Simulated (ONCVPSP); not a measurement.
**plutonium: ONCV pseudisation with PBEsol, fully relativistic reference atom.**

Input for ONCVPSP 4.0.1:

```
# ATOM AND REFERENCE CONFIGURATION
# atsym  z   nc   nv     iexc    psfile
  Pu 94.00   13    4  -116133      upf
#
#   n    l    f
    1    0    2.00
    2    0    2.00
    2    1    6.00
    3    0    2.00
    3    1    6.00
    3    2   10.00
    4    0    2.00
    4    1    6.00
    4    2   10.00
    4    3   14.00
    5    0    2.00
    5    1    6.00
    5    2   10.00
    5    3    6.00
    6    0    2.00
    6    1    6.00
    7    0    2.00
#
# PSEUDOPOTENTIAL AND OPTIMIZATION
# lmax
    3
#
#   l,   rc,      ep,       ncon, nbas, qcut
    0    2.25    0.00    4    7    6.00
    1    2.95    0.00    4    7    5.40
    2    3.15    0.27    4    8    3.10
    3    1.45    0.00    4    9   14.10
#
# LOCAL POTENTIAL
# lloc, lpopt,  rc(5),   dvloc0
    4    3    0.95    0.00
#
# VANDERBILT-KLEINMAN-BYLANDER PROJECTORs
# l, nproj, debl
    0    2    0.70
    1    2    1.20
    2    2    3.40
    3    2    2.30
#
# MODEL CORE CHARGE
# icmod, fcfact, rcfact
    2    0.50    1.00
#
# LOG DERIVATIVE ANALYSIS
# epsh1, epsh2, depsh
   -3.00    5.00    0.02
#
# OUTPUT GRID
# rlmax, drl
    6.00    0.01
#
# TEST CONFIGURATIONS
# ncnf
    4
# nvcnf
#   n    l    f
    4
    5    3    6.00
    6    0    2.00
    6    1    6.00
    7    0    1.00
#
    4
    5    3    6.00
    6    0    2.00
    6    1    6.00
    7    0    0.00
#
    4
    5    3    5.00
    6    0    2.00
    6    1    6.00
    7    0    0.00
#
    5
    5    3    5.00
    6    0    2.00
    6    1    6.00
    7    0    2.00
    6    2    1.00
#
```

Command:

```bash
oncvpspr.x < Pu.dat > Pu.out
```

Output (shortened: citation, most of the input echo, consistency checks and plot data are left out):

```
ONCVPSP  (Optimized Norm-Conservinng Vanderbilt PSeudopotential)
relativistic version 4.0.1

#   n    l    f        energy (Ha)
    1    0    2.00    -4.4857777D+03
    2    0    2.00    -8.4455409D+02
    2    1    6.00    -6.5805801D+02    -8.1471591D+02
    3    0    2.00    -2.1459641D+02
    3    1    6.00    -1.6477674D+02    -2.0107945D+02
    3    2   10.00    -1.3636907D+02    -1.4364121D+02
    4    0    2.00    -5.5299717D+01
    4    1    6.00    -3.9610889D+01    -4.9182173D+01
    4    2   10.00    -2.8204448D+01    -2.9951209D+01
    4    3   14.00    -1.5027625D+01    -1.5491375D+01
    5    0    2.00    -1.2338232D+01
    5    1    6.00    -7.5966937D+00    -9.9261093D+00
    5    2   10.00    -3.7362059D+00    -4.0820593D+00
    5    3    6.00    -5.4730133D-02    -9.1883717D-02
    6    0    2.00    -1.7949917D+00
    6    1    6.00    -7.3758862D-01    -1.1016121D+00
    7    0    2.00    -1.4342484D-01

Reference configufation results
  iterations    33
  all-electron total energy (Ha)   -2.96848177D+04

Begin loop to  construct optimized pseudo wave functions
and semi-local pseudopoentials for all angular momenta

Calculating optimized projector #   1

 for l=   0

    Fraction of norm inside rc  0.951331
    Optimizing pswf for qcut=   6.00 a_B^-1,  ecut=  18.01 Ha
    Residual kinetic energy error=  4.65D-07 Ha

    Energy error per electron        Cutoff
         Ha          eV             Ha
         0.01000     0.27211        9.00
         0.00100     0.02721       11.84
         0.00010     0.00272       13.98
         0.00001     0.00027       15.82

Calculating optimized projector #   2

 for l=   0

    Fraction of norm inside rc  0.062137
    Optimizing pswf for qcut=   6.00 a_B^-1,  ecut=  18.01 Ha
    Residual kinetic energy error=  5.95D-07 Ha

    Energy error per electron        Cutoff
         Ha          eV             Ha
         0.01000     0.27211        7.05
         0.00100     0.02721       10.84
         0.00010     0.00272       13.57
         0.00001     0.00027       15.76

   Wellstate for l =  1  n =  8 kap= -2
     eigenvalue =   0.4624
     asymptotic potential =   0.9624
     half-point radius =  7.7071

Calculating optimized projector #   1

 for l=   1

    Fraction of norm inside rc  0.939632
    Optimizing pswf for qcut=   5.39 a_B^-1,  ecut=  14.55 Ha
    Residual kinetic energy error=  2.94D-08 Ha

    Energy error per electron        Cutoff
         Ha          eV             Ha
         0.01000     0.27211        3.51
         0.00100     0.02721        4.77
         0.00010     0.00272        7.02
         0.00001     0.00027       10.17

Calculating optimized projector #   2

 for l=   1

    Fraction of norm inside rc  0.119961
    Optimizing pswf for qcut=   5.39 a_B^-1,  ecut=  14.55 Ha
    Residual kinetic energy error=  1.01D-07 Ha

    Energy error per electron        Cutoff
         Ha          eV             Ha
         0.01000     0.27211        3.13
         0.00100     0.02721        4.43
         0.00010     0.00272        9.28
         0.00001     0.00027       11.47

   Wellstate for l =  1  n =  8 kap=  1
     eigenvalue =   0.0984

Calculating optimized projector #   1

 for l=   1

    Fraction of norm inside rc  0.980915
    Optimizing pswf for qcut=   5.39 a_B^-1,  ecut=  14.55 Ha
    Residual kinetic energy error=  9.42D-09 Ha

    Energy error per electron        Cutoff
         Ha          eV             Ha
         0.01000     0.27211        5.33
         0.00100     0.02721        7.09
         0.00010     0.00272        8.69
         0.00001     0.00027       10.18

Calculating optimized projector #   2

 for l=   1

    Fraction of norm inside rc  0.161098
    Optimizing pswf for qcut=   5.39 a_B^-1,  ecut=  14.55 Ha
    Residual kinetic energy error=  8.62D-08 Ha

    Energy error per electron        Cutoff
         Ha          eV             Ha
         0.01000     0.27211        4.21
         0.00100     0.02721        5.73
         0.00010     0.00272        7.00
         0.00001     0.00027        9.82

WARNING wellstate: moderately localized bound state found for n= 6 l=  2
WARNING scattering state with energy  0.05000000
WARNING will be used for the first projector

   Wellstate for l =  2  n =  7 kap= -3
     eigenvalue =   0.0500
     asymptotic potential =   0.5500
     half-point radius = 27.8554

   Wellstate for l =  2  n = 10 kap= -3
     eigenvalue =   3.4500
     asymptotic potential =   3.9500
     half-point radius =  5.6270

Calculating optimized projector #   1

 for l=   2

    Fraction of norm inside rc  0.073306
    Optimizing pswf for qcut=   3.10 a_B^-1,  ecut=   4.79 Ha
    Residual kinetic energy error=  7.44D-05 Ha

    Energy error per electron        Cutoff
         Ha          eV             Ha
         0.01000     0.27211        2.05
         0.00100     0.02721        3.45
         0.00010     0.00272        4.77
         0.00001     0.00027       13.16

Calculating optimized projector #   2

 for l=   2

    Fraction of norm inside rc  0.153482
    Optimizing pswf for qcut=   3.10 a_B^-1,  ecut=   4.79 Ha
    Residual kinetic energy error=  1.76D-01 Ha

    Energy error per electron        Cutoff
         Ha          eV             Ha
         0.01000     0.27211        5.84
         0.00100     0.02721       11.99
         0.00010     0.00272       28.21
         0.00001     0.00027       31.83

   Wellstate for l =  2  n =  6 kap=  2
     eigenvalue =   0.2700

   Wellstate for l =  2  n = 10 kap=  2
     eigenvalue =   3.3406

Calculating optimized projector #   1

 for l=   2

    Fraction of norm inside rc  0.517732
    Optimizing pswf for qcut=   3.10 a_B^-1,  ecut=   4.79 Ha
    Residual kinetic energy error=  6.43D-04 Ha

    Energy error per electron        Cutoff
         Ha          eV             Ha
         0.01000     0.27211        3.31
         0.00100     0.02721        4.58
         0.00010     0.00272       12.94
         0.00001     0.00027       22.84

Calculating optimized projector #   2

 for l=   2

    Fraction of norm inside rc  0.155433
    Optimizing pswf for qcut=   3.10 a_B^-1,  ecut=   4.79 Ha
    Residual kinetic energy error=  2.16D-01 Ha

    Energy error per electron        Cutoff
         Ha          eV             Ha
         0.01000     0.27211        6.05
         0.00100     0.02721       17.41
         0.00010     0.00272       29.31
         0.00001     0.00027       34.12

   Wellstate for l =  3  n =  7 kap= -4
     eigenvalue =   2.2453
     asymptotic potential =   2.7453
     half-point radius =  3.7950

Calculating optimized projector #   1

 for l=   3

    Fraction of norm inside rc  0.601905
    Optimizing pswf for qcut=  14.09 a_B^-1,  ecut=  99.24 Ha
    Residual kinetic energy error=  4.94D-06 Ha

    Energy error per electron        Cutoff
         Ha          eV             Ha
         0.01000     0.27211       47.98
         0.00100     0.02721       59.40
         0.00010     0.00272       69.03
         0.00001     0.00027       79.57

Calculating optimized projector #   2

 for l=   3

    Fraction of norm inside rc  0.072992
    Optimizing pswf for qcut=  14.09 a_B^-1,  ecut=  99.24 Ha
    Residual kinetic energy error=  2.21D-09 Ha

    Energy error per electron        Cutoff
         Ha          eV             Ha
         0.01000     0.27211       44.37
         0.00100     0.02721       57.48
         0.00010     0.00272       68.22
         0.00001     0.00027       77.46

   Wellstate for l =  3  n =  7 kap=  3
     eigenvalue =   2.2081

Calculating optimized projector #   1

 for l=   3

    Fraction of norm inside rc  0.634152
    Optimizing pswf for qcut=  14.09 a_B^-1,  ecut=  99.24 Ha
    Residual kinetic energy error=  8.63D-07 Ha

    Energy error per electron        Cutoff
         Ha          eV             Ha
         0.01000     0.27211       48.95
         0.00100     0.02721       60.33
         0.00010     0.00272       69.71
         0.00001     0.00027       77.85

Calculating optimized projector #   2

 for l=   3

    Fraction of norm inside rc  0.071859
    Optimizing pswf for qcut=  14.09 a_B^-1,  ecut=  99.24 Ha
    Residual kinetic energy error=  2.44D-09 Ha

    Energy error per electron        Cutoff
         Ha          eV             Ha
         0.01000     0.27211       45.24
         0.00100     0.02721       58.10
         0.00010     0.00272       68.80
         0.00001     0.00027       77.99

Construct Vanderbilt / Kleinmman-Bylander projectors

B matrix Hermiticity error, ll=  0  kap= -1
   1   2    1.6006D-04

  Orthonormal projector coefficients  1.5227E+01  1.3144E+00

B matrix Hermiticity error, ll=  1  kap= -2
   1   2   -8.8550D-05

  Orthonormal projector coefficients  1.0717E+01  5.8936E-01

B matrix Hermiticity error, ll=  1  kap=  1
   1   2   -1.3075D-04

  Orthonormal projector coefficients  1.1588E+01  6.9147E-01

B matrix Hermiticity error, ll=  2  kap= -3
   1   2    4.5704D-05

  Orthonormal projector coefficients  9.7828E+00  1.2010E+00

B matrix Hermiticity error, ll=  2  kap=  2
   1   2   -1.1583D-04

  Orthonormal projector coefficients  1.4995E+01  1.9908E+00

B matrix Hermiticity error, ll=  3  kap= -4
   1   2   -3.6921D-04

  Orthonormal projector coefficients -4.7191E-01  3.5990E-01

B matrix Hermiticity error, ll=  3  kap=  3
   1   2   -3.8551D-04

  Orthonormal projector coefficients -5.8168E-01  4.1739E-01

 Orthonormal scalar projector coefficients, l =  1
  1.0947E+01  6.2681E-01  5.6254E-02  2.1213E-04

 Orthonormal spin-orbit projector coefficients, l =  1
 -1.5331E+00  7.6958E-01  1.1699E-01 -2.3730E-03

 Orthonormal scalar projector coefficients, l =  2
  1.1735E+01  1.6279E+00  2.1535E-02  6.0782E-05

 Orthonormal spin-orbit projector coefficients, l =  2
 -2.5086E+00  7.7656E-02  3.1960E-02 -1.7850E-03

 Orthonormal scalar projector coefficients, l =  3
 -5.1423E-01  3.7357E-01  6.7820E-03 -5.2849E-04

 Orthonormal spin-orbit projector coefficients, l =  3
  5.9988E-02 -4.4526E-02 -5.6210E-03  5.0954E-03

Model core correction analysis
  based on d2Exc/dn_idn_j

d2excae - all-electron derivatives

   -1.179757D-02   -1.203446D-02   -9.448253D-03   -2.517730D-03
   -1.203437D-02   -1.707180D-02   -1.330505D-02   -1.094586D-03
   -9.448190D-03   -1.330507D-02   -1.392482D-02   -2.631569D-03
   -2.517131D-03   -1.094534D-03   -2.631147D-03   -2.218287D-02

d2excps - pseudofunction derivatives with no core correction

   -2.563870D-02   -2.372588D-02   -1.777880D-02   -3.722621D-03
   -2.372593D-02   -2.576252D-02   -2.000645D-02   -1.666748D-03
   -1.777888D-02   -2.000656D-02   -1.930786D-02   -3.589425D-03
   -3.721728D-03   -1.666633D-03   -3.588765D-03   -2.490059D-02

rms 2nd derivative error    7.118900E-03

amplitude prefactor, scale prefactor
   12.6084    1.1497

d2excps - pseudofunction derivatives with core correction

   -1.535533D-02   -1.617022D-02   -1.363340D-02   -3.082628D-03
   -1.617006D-02   -1.970040D-02   -1.666647D-02   -1.170950D-03
   -1.363321D-02   -1.666646D-02   -1.752094D-02   -3.311144D-03
   -3.081688D-03   -1.170823D-03   -3.310481D-03   -2.485967D-02

rms 2nd derivative error    2.883940E-03

Pseudoatom total energy  -72.739334

Diagnostic tests using Vanderbilt-Kleinman-Bylander pseudopotentials
  relativistic with J = L +/- 1/2 projectors

   l  kap   rcore       rmatch      e in        delta e    norm test   slope test

   0  -1   2.2545942   2.3230486  -1.7949917   0.0000013   1.0001593   1.0001529
   0  -1   2.2545942   2.3230486  -0.1434248   0.0000016   1.0000281   1.0000229

   1  -2   2.9510565   3.0406570  -0.7375886   0.0000002   1.0000956   1.0000960
   1   1   2.9510565   3.0406570  -1.1016121   0.0000012   1.0001826   1.0001764
   1  -2   2.9510565   3.0406570   0.4624114   0.0000050   1.0001078   1.0001078
   1   1   2.9510565   3.0406570   0.4109129   0.0000041   1.0000749   1.0000749

   2  -3   3.1517758   3.2474705   0.0500000   0.0000000   1.0000183   1.0000183
   2   2   3.1517758   3.2474705  -0.0594488   0.0000002   1.0000180   1.0000180
   2  -3   3.1517758   3.2474705   3.4500000   0.0000118   0.9999946   0.9999946
   2   2   3.1517758   3.2474705   3.4298916   0.0000116   1.0001057   1.0001057

   3  -4   1.4568532   1.5010864  -0.0547301  -0.0000229   1.0001619   1.0001462
   3   3   1.4568532   1.5010864  -0.0918837   0.0000269   1.0002012   1.0000902
   3  -4   1.4568532   1.5010864   2.2452699  -0.0000102   1.0004856   1.0004856
   3   3   1.4568532   1.5010864   2.2355966   0.0000423   1.0004479   1.0004479

Diagnostic tests using Vanderbilt-Kleinman-Bylander pseudopotentials
  relativistic with scalar and spin-orbit non-local projectors

   l  kap   rcore       rmatch      e in        delta e    norm test   slope test

   0  -1   2.2545942   2.3230486  -1.7949917   0.0000013   1.0001593   1.0001529
   0  -1   2.2545942   2.3230486  -0.1434248   0.0000016   1.0000281   1.0000229

   1  -2   2.9510565   3.0406570  -0.7375886   0.0000001   1.0000955   1.0000959
   1   1   2.9510565   3.0406570  -1.1016121   0.0000011   1.0001826   1.0001763
   1  -2   2.9510565   3.0406570   0.4624114   0.0000050   1.0001078   1.0001078
   1   1   2.9510565   3.0406570   0.4109129   0.0000041   1.0000749   1.0000749

   2  -3   3.1517758   3.2474705   0.0500000   0.0001410   1.0000398   1.0000398
   2   2   3.1517758   3.2474705  -0.0594488  -0.0002191   0.9999950   0.9999950
   2  -3   3.1517758   3.2474705   3.4500000   0.0000223   1.0000171   1.0000171
   2   2   3.1517758   3.2474705   3.4298916  -0.0000044   1.0000758   1.0000758

   3  -4   1.4568532   1.5010864  -0.0547301  -0.0000229   1.0001619   1.0001462
   3   3   1.4568532   1.5010864  -0.0918837   0.0000269   1.0002012   1.0000902
   3  -4   1.4568532   1.5010864   2.2452699  -0.0000102   1.0004856   1.0004856
   3   3   1.4568532   1.5010864   2.2355966   0.0000423   1.0004479   1.0004479

Ghost test for J = L + 1/2

 Testing for bound ghosts
   n   l    E NL Schr. Eq   E Basis Diag.   E Cutoff

       0                      -11.094359     37.51  WARNING - GHOST(-)
   1   0       -1.794990       -1.794924     37.51
   2   0       -0.143423       -0.117834     37.51

       1                       -3.958914     25.89  WARNING - GHOST(-)
   2   1       -0.737588       -0.737558     25.89

   3   2       -0.044658       -0.041695     34.63

   4   3       -0.054753       -0.046458    232.45

 Testing for highly-localized positive-energy ghosts
       l    <radius>/rc     E Basis Diag.   E Cutoff

       2        0.232810        3.033211     34.63  WARNING - GHOST(+)

Ghost test for J = L - 1/2

 Testing for bound ghosts
   n   l    E NL Schr. Eq   E Basis Diag.   E Cutoff

       0                      -11.094359     37.51  WARNING - GHOST(-)
   1   0       -1.794990       -1.794924     37.51
   2   0       -0.143423       -0.117834     37.51

       1                       -1.948986     25.89  WARNING - GHOST(-)
   2   1       -1.101611       -1.101518     25.89

   3   2       -0.059744       -0.057891     34.63

   4   3       -0.091857       -0.085548    232.45

 Testing for highly-localized positive-energy ghosts
       l    <radius>/rc     E Basis Diag.   E Cutoff

       2        0.343666        4.864532     34.63  WARNING - GHOST(+)

Test configuration 0

   n   l kap    f        eae           eps        diff
   1   0  -1  2.0000-4485.77774268
   2   0  -1  2.0000 -844.55409360
   2   1  -2  4.0000 -658.05800908
   2   1   1  2.0000 -814.71591498
   3   0  -1  2.0000 -214.59641113
   3   1  -2  4.0000 -164.77674239
   3   1   1  2.0000 -201.07945391
   3   2  -3  6.0000 -136.36907225
   3   2   2  4.0000 -143.64121321
   4   0  -1  2.0000  -55.29971724
   4   1  -2  4.0000  -39.61088862
   4   1   1  2.0000  -49.18217339
   4   2  -3  6.0000  -28.20444806
   4   2   2  4.0000  -29.95120936
   4   3  -4  8.0000  -15.02762479
   4   3   3  6.0000  -15.49137519
   5   0  -1  2.0000  -12.33823187
   5   1  -2  4.0000   -7.59669371
   5   1   1  2.0000   -9.92610929
   5   2  -3  6.0000   -3.73620586
   5   2   2  4.0000   -4.08205930
   5   3  -4  3.4286   -0.05473013   -0.05475305   -2.29E-05
   5   3   3  2.5714   -0.09188372   -0.09185686    2.69E-05
   6   0  -1  2.0000   -1.79499168   -1.79499043    1.25E-06
   6   1  -2  4.0000   -0.73758862   -0.73758845    1.63E-07
   6   1   1  2.0000   -1.10161208   -1.10161085    1.23E-06
   7   0  -1  2.0000   -0.14342484   -0.14342327    1.57E-06

    Total energies and differences
      AE_ref= -2.96848177E+04  AE_tst= -2.96848177E+04  dif=  0.00E+00
      PS_ref= -7.27393339E+01  PS_tst= -7.27393339E+01  dif=  2.05E-12
      PSP excitation error= -2.05E-12

Test configuration 1

   n   l kap    f        eae           eps        diff
   1   0  -1  2.0000-4486.00294446
   2   0  -1  2.0000 -844.77790109
   2   1  -2  4.0000 -658.28179261
   2   1   1  2.0000 -814.93997123
   3   0  -1  2.0000 -214.81907087
   3   1  -2  4.0000 -164.99938053
   3   1   1  2.0000 -201.30218209
   3   2  -3  6.0000 -136.59175091
   3   2   2  4.0000 -143.86393290
   4   0  -1  2.0000  -55.52251171
   4   1  -2  4.0000  -39.83371373
   4   1   1  2.0000  -49.40497002
   4   2  -3  6.0000  -28.42725832
   4   2   2  4.0000  -30.17401691
   4   3  -4  8.0000  -15.25032017
   4   3   3  6.0000  -15.71406539
   5   0  -1  2.0000  -12.56112093
   5   1  -2  4.0000   -7.81991601
   5   1   1  2.0000  -10.14907322
   5   2  -3  6.0000   -3.95997296
   5   2   2  4.0000   -4.30568492
   5   3  -4  3.4286   -0.27935617   -0.27944835   -9.22E-05
   5   3   3  2.5714   -0.31687453   -0.31691464   -4.01E-05
   6   0  -1  2.0000   -2.02236166   -2.02223785    1.24E-04
   6   1  -2  4.0000   -0.96517328   -0.96496770    2.06E-04
   6   1   1  2.0000   -1.32950214   -1.32921996    2.82E-04
   7   0  -1  1.0000   -0.32876432   -0.32876034    3.98E-06

    Total energies and differences
      AE_ref= -2.96848177E+04  AE_tst= -2.96845832E+04  dif=  2.34E-01
      PS_ref= -7.27393339E+01  PS_tst= -7.25049443E+01  dif=  2.34E-01
      PSP excitation error=  9.43E-05

Test configuration 2

psatom_r: WARNING lschvkbb convergence error n,l,kap,iter=   4   3  -4

ea(ii),et,emin,emax -5.475305E-02 -6.022836E-02 -6.022836E-02 -6.022836E-02

psatom_r: WARNING lschvkbb convergence error n,l,kap,iter=   4   3  -4

ea(ii),et,emin,emax -5.475305E-02 -4.927775E-02 -4.927775E-02 -4.927775E-02

psatom_r: WARNING lschvkbb convergence error n,l,kap,iter=   1   0  -1

ea(ii),et,emin,emax -1.800560E+00 -1.620504E+00 -1.620504E+00 -1.620504E+00

psatom_r: WARNING lschvkbb convergence error n,l,kap,iter=   2   1  -2

ea(ii),et,emin,emax -7.429768E-01 -8.172745E-01 -8.172745E-01 -8.172745E-01

psatom_r: WARNING lschvkbb convergence error n,l,kap,iter=   2   0  -1

ea(ii),et,emin,emax -1.474545E-01 -1.327091E-01 -1.327091E-01 -1.327091E-01
run_config_r: WARNING for fully non-local PS atom,
 WARNING no output for configuration 3

Test configuration 3

psatom_r: WARNING lschvkbb convergence error n,l,kap,iter=   4   3  -4

ea(ii),et,emin,emax -5.475305E-02 -6.022836E-02 -6.022836E-02 -6.022836E-02

psatom_r: WARNING lschvkbb convergence error n,l,kap,iter=   4   3  -4

ea(ii),et,emin,emax -5.475305E-02 -4.927775E-02 -4.927775E-02 -4.927775E-02

psatom_r: WARNING lschvkbb convergence error n,l,kap,iter=   1   0  -1

ea(ii),et,emin,emax -1.806813E+00 -1.626132E+00 -1.626132E+00 -1.626132E+00

psatom_r: WARNING lschvkbb convergence error n,l,kap,iter=   2   1  -2

ea(ii),et,emin,emax -7.482882E-01 -8.231170E-01 -8.231170E-01 -8.231170E-01

psatom_r: WARNING lschvkbb convergence error n,l,kap,iter=   2   0  -1

ea(ii),et,emin,emax -1.502202E-01 -1.351981E-01 -1.351981E-01 -1.351981E-01
run_config_r: WARNING for fully non-local PS atom,
 WARNING no output for configuration 4

Test configuration 4

psatom_r: WARNING lschvkbb convergence error n,l,kap,iter=   4   3  -4

ea(ii),et,emin,emax -5.475305E-02 -6.022836E-02 -6.022836E-02 -6.022836E-02

psatom_r: WARNING lschvkbb convergence error n,l,kap,iter=   4   3  -4

ea(ii),et,emin,emax -5.475305E-02 -4.927775E-02 -4.927775E-02 -4.927775E-02

psatom_r: WARNING lschvkbb convergence error n,l,kap,iter=   1   0  -1

ea(ii),et,emin,emax -1.801243E+00 -1.621118E+00 -1.621118E+00 -1.621118E+00

psatom_r: WARNING lschvkbb convergence error n,l,kap,iter=   2   1  -2

ea(ii),et,emin,emax -7.428991E-01 -8.171890E-01 -8.171890E-01 -8.171890E-01

psatom_r: WARNING lschvkbb convergence error n,l,kap,iter=   2   0  -1

ea(ii),et,emin,emax -1.461831E-01 -1.315648E-01 -1.315648E-01 -1.315648E-01
run_config_r: WARNING for fully non-local PS atom,
 WARNING no output for configuration 5
```

Note: ghosts flagged at negative energy: s at -301.9 eV, p3/2 at -107.7 eV, p1/2 at -53.0 eV; GHOST(+) flagged for d5/2 at 82.5 eV, d3/2 at 132.4 eV. A true bound ghost makes a file unfit for plane-wave use.

The run took about 11 s on one core of a shared server CPU.
